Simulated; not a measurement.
Results of a calculation; reference values are marked as such.
Pa I, configuration [Rn] 5f2 6d1 7s2 (the NIST ground configuration).

Code: a radial shooting solver on a logarithmic mesh with Libxc functionals. Model: scalar-relativistic Kohn-Sham, exchange-only LDA, spin-polarised, spherical densities, finite nucleus; open shells are filled with parallel spins first (spin-orbit coupling, left out, can overturn this in heavy ions); Fermi nuclear charge, rms radius 5.6995 fm.

Energy parts (eV):
| part | energy |
|---|---|
| total | -739262.74 |
| kinetic | 864418.56 |
| electron-nucleus | -1867654.52 |
| Hartree | 275927.48 |
| exchange | -11954.26 |

Orbitals (lengths in bohr, moments of r in powers of bohr):
orbital  occ.  eigenvalue (eV)      <r^2>
1s up       1        -112801.7  0.0002705
1s down     1        -112801.7  0.0002705
2s up       1        -21005.04   0.004046
2s down     1        -21005.03   0.004046
2p up       3        -17535.12   0.003593
2p down     3        -17535.11   0.003593
3s up       1        -5281.437    0.02591
3s down     1        -5281.286    0.02591
3p up       3        -4314.943    0.02765
3p down     3        -4314.789    0.02765
3d up       5        -3457.661    0.02300
3d down     5        -3457.535    0.02300
4s up       1        -1333.322     0.1201
4s down     1        -1333.201     0.1201
4p up       3        -1017.219     0.1398
4p down     3        -1017.106     0.1398
4d up       5        -693.0999     0.1529
4d down     5        -692.9762     0.1528
4f up       7        -347.5309     0.1540
4f down     7        -347.3588     0.1540
5s up       1        -293.0465     0.5203
5s down     1        -292.4392     0.5194
5p up       3        -195.7734     0.6629
5p down     3        -194.9774     0.6613
5d up       5         -92.1980     0.9374
5d down     5         -91.1671     0.9337
5f up       2          -1.8603      3.447
5f down     0          -0.5334      3.758
6s up       1         -45.2076      2.546
6s down     1         -43.7921      2.545
6p up       3         -21.9735      3.928
6p down     3         -20.5797      3.942
6d up       1          -2.0126      13.35
6d down     0          -0.9890      17.24
7s up       1          -3.8182      19.15
7s down     1          -3.0176      21.60

The highest occupied level is 5f up at -1.860 eV. Summed over all electrons, <r^2> = 109.3 bohr^2, which gives a Langevin (diamagnetic) susceptibility term of -86.6 x 10^-6 cm^3/mol. The density falls to 0.001 e/bohr^3 at r = 5.45 bohr. The electron density at the nucleus is 6.27e+06 e/bohr^3 (large components only). The spin density at the nucleus is 2.40 e/bohr^3 (1s 0.05, 2s -0.69, 3s -2.65, 4s 2.09, 5s -15.44, 6s -0.26, 7s 19.30). Spin moment in Bohr magnetons: 3.

Cost: the calculation behind this took 2.3 s of wall time on one thread (processor not recorded).
